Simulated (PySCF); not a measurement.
C3H9N, charge +1, doublet, at a GFN2-xTB geometry (a state made from the parent by changing its charge; the spin is typed, not shown lowest); PBE/6-31G*, IEF-PCM(methanol) run with PySCF.

PySCF was given this input:
```python
from pyscf import gto, scf, dft, solvent

mol = gto.M(
    atom='''
C    -1.877669   -0.040266    0.297318
C    -0.542835   -0.432298   -0.289495
N     0.537586    0.316146    0.196699
C     1.873667    0.151837   -0.206099
H    -2.115883    0.999595    0.077992
H    -2.665165   -0.660944   -0.120075
H    -1.887477   -0.165342    1.379133
H    -0.348541   -1.509140   -0.118688
H    -0.569239   -0.362995   -1.394042
H     0.340922    1.029966    0.891711
H     2.277048    1.091903   -0.608857
H     1.970745   -0.636194   -0.951424
H     2.515509   -0.075509    0.657008
''',
    basis='6-31g*',
    charge=1,
    spin=1,
    verbose=4,
)

mf = dft.UKS(mol)
mf.xc = 'pbe'
mf = mf.PCM()
mf.with_solvent.method = 'IEF-PCM'
mf.with_solvent.eps = 32.613
mf.kernel()
```

Output, abridged:

```
PySCF version 2.14.0

[INPUT] verbose = 4
[INPUT] num. atoms = 13
[INPUT] num. electrons = 33
[INPUT] charge = 1
[INPUT] spin (= nelec alpha-beta = 2S) = 1
[INPUT] symmetry False subgroup None
[INPUT] Mole.unit = angstrom
[INPUT] Symbol           X                Y                Z      unit          X                Y                Z       unit  Magmom
[INPUT]  1 C     -1.877669000000  -0.040266000000   0.297318000000 AA   -3.548280162586  -0.076091712132   0.561849591903 Bohr   0.0
[INPUT]  2 C     -0.542835000000  -0.432298000000  -0.289495000000 AA   -1.025809480828  -0.816924824197  -0.547066264431 Bohr   0.0
[INPUT]  3 N      0.537586000000   0.316146000000   0.196699000000 AA    1.015890308400   0.597429355377   0.371707238976 Bohr   0.0
[INPUT]  4 C      1.873667000000   0.151837000000  -0.206099000000 AA    3.540717478635   0.286930345576  -0.389470664547 Bohr   0.0
[INPUT]  5 H     -2.115883000000   0.999595000000   0.077992000000 AA   -3.998439381623   1.888960785485   0.147383519907 Bohr   0.0
[INPUT]  6 H     -2.665165000000  -0.660944000000  -0.120075000000 AA   -5.036431926776  -1.249003143675  -0.226908864407 Bohr   0.0
[INPUT]  7 H     -1.887477000000  -0.165342000000   1.379133000000 AA   -3.566814596416  -0.312451096888   2.606183659350 Bohr   0.0
[INPUT]  8 H     -0.348541000000  -1.509140000000  -0.118688000000 AA   -0.658647033182  -2.851861283626  -0.224287814272 Bohr   0.0
[INPUT]  9 H     -0.569239000000  -0.362995000000  -1.394042000000 AA   -1.075705809421  -0.685961134586  -2.634357586141 Bohr   0.0
[INPUT] 10 H      0.340922000000   1.029966000000   0.891711000000 AA    0.644249209839   1.946353657614   1.685089572262 Bohr   0.0
[INPUT] 11 H      2.277048000000   1.091903000000  -0.608857000000 AA    4.302997092489   2.063397624591  -1.150572979024 Bohr   0.0
[INPUT] 12 H      1.970745000000  -0.636194000000  -0.951424000000 AA    3.724168311356  -1.202232422092  -1.797930788338 Bohr   0.0
[INPUT] 13 H      2.515509000000  -0.075509000000   0.657008000000 AA    4.753623073879  -0.142691329940   1.241565181648 Bohr   0.0

nuclear repulsion = 134.15230362058
number of shells = 42
number of NR pGTOs = 144
number of NR cGTOs = 74
basis = 6-31g*
ecp = {}

******** <class 'pyscf.solvent._attach_solvent.PCMUKS'> ********
method = PCMUKS
initial guess = minao
damping factor = 0
level_shift factor = 0
DIIS = <class 'pyscf.scf.diis.CDIIS'>
diis_start_cycle = 1
diis_space = 8
diis_damp = 0
SCF conv_tol = 1e-09
SCF conv_tol_grad = None
SCF max_cycles = 50
direct_scf = True
direct_scf_tol = 1e-13
number electrons alpha = 17  beta = 16
XC library pyscf.dft.libxc version 7.1.2
    S. Lehtola, C. Steigemann, M. J. T. Oliveira, and M. A. L. Marques,  SoftwareX 7, 1–5 (2018)
XC functionals = pbe
    J. P. Perdew, K. Burke, and M. Ernzerhof,  Phys. Rev. Lett. 77, 3865 (1996)
    J. P. Perdew, K. Burke, and M. Ernzerhof,  Phys. Rev. Lett. 78, 1396 (1997)
    J. P. Perdew, K. Burke, and M. Ernzerhof,  Phys. Rev. Lett. 77, 3865 (1996)
    J. P. Perdew, K. Burke, and M. Ernzerhof,  Phys. Rev. Lett. 78, 1396 (1997)
radial grids:
    Treutler-Ahlrichs [JCP 102, 346 (1995); DOI:10.1063/1.469408] (M4) radial grids

becke partition: Becke, JCP 88, 2547 (1988); DOI:10.1063/1.454033
pruning grids: <function nwchem_prune>
grids dens level: 3
symmetrized grids: False
atomic radii adjust function: <function treutler_atomic_radii_adjust>
small_rho_cutoff = 0
******** <class 'pyscf.solvent.pcm.PCM'> (In testing) ********

WARN: PCM is an experimental feature. It is still in testing.
Features and APIs may be changed in the future.

lebedev_order = 29 (302 grids per sphere)
eps = 32.613
frozen = False
Set gradient conv threshold to 3.16228e-05
tot grids = 144528
PCM E_diel = -0.000327888441253175
Solvent Energy = -0.000327888441253175
init E= -174.344503526699

PCM E_diel = -0.100605540129747
Solvent Energy = -0.100605540129747
cycle= 1 E= -173.991062504441  delta_E= 0.353  |g|= 0.296  |ddm|= 2.12
PCM E_diel = -0.0949023301513392
Solvent Energy = -0.0949023301513392
cycle= 2 E= -173.925096525262  delta_E= 0.066  |g|= 0.47  |ddm|= 0.621
PCM E_diel = -0.0982286322972852
Solvent Energy = -0.0982286322972852
cycle= 3 E= -174.03232693678  delta_E= -0.107  |g|= 0.0814  |ddm|=  0.4
PCM E_diel = -0.0971626137932279
Solvent Energy = -0.0971626137932279
cycle= 4 E= -174.035186564859  delta_E= -0.00286  |g|= 0.0183  |ddm|= 0.0745
PCM E_diel = -0.0975545457448032
Solvent Energy = -0.0975545457448032
cycle= 5 E= -174.035363876852  delta_E= -0.000177  |g|= 0.00544  |ddm|= 0.0196
PCM E_diel = -0.0975093400955844
Solvent Energy = -0.0975093400955844
cycle= 6 E= -174.035376448739  delta_E= -1.26e-05  |g|= 0.00233  |ddm|= 0.00549
PCM E_diel = -0.0974788239979655
Solvent Energy = -0.0974788239979655
cycle= 7 E= -174.035379306948  delta_E= -2.86e-06  |g|= 0.000441  |ddm|= 0.00237
PCM E_diel = -0.0974825690731738
Solvent Energy = -0.0974825690731738
cycle= 8 E= -174.035379430251  delta_E= -1.23e-07  |g|= 0.000106  |ddm|= 0.000542
PCM E_diel = -0.0974834977636873
Solvent Energy = -0.0974834977636873
cycle= 9 E= -174.035379434311  delta_E= -4.06e-09  |g|= 6.84e-05  |ddm|= 0.000153
PCM E_diel = -0.0974832465719899
Solvent Energy = -0.0974832465719899
cycle= 10 E= -174.035379436702  delta_E= -2.39e-09  |g|= 1.48e-05  |ddm|= 6.63e-05
PCM E_diel = -0.0974833633905867
Solvent Energy = -0.0974833633905867
cycle= 11 E= -174.035379436821  delta_E= -1.19e-10  |g|= 3.13e-06  |ddm|= 1.62e-05
PCM E_diel = -0.0974833771943049
Solvent Energy = -0.0974833771943049
Extra cycle  E= -174.03537943682  delta_E= 1.53e-12  |g|= 4.22e-06  |ddm|= 5.63e-06
converged SCF energy = -174.03537943682  <S^2> = 0.75265373  2S+1 = 2.002652
```
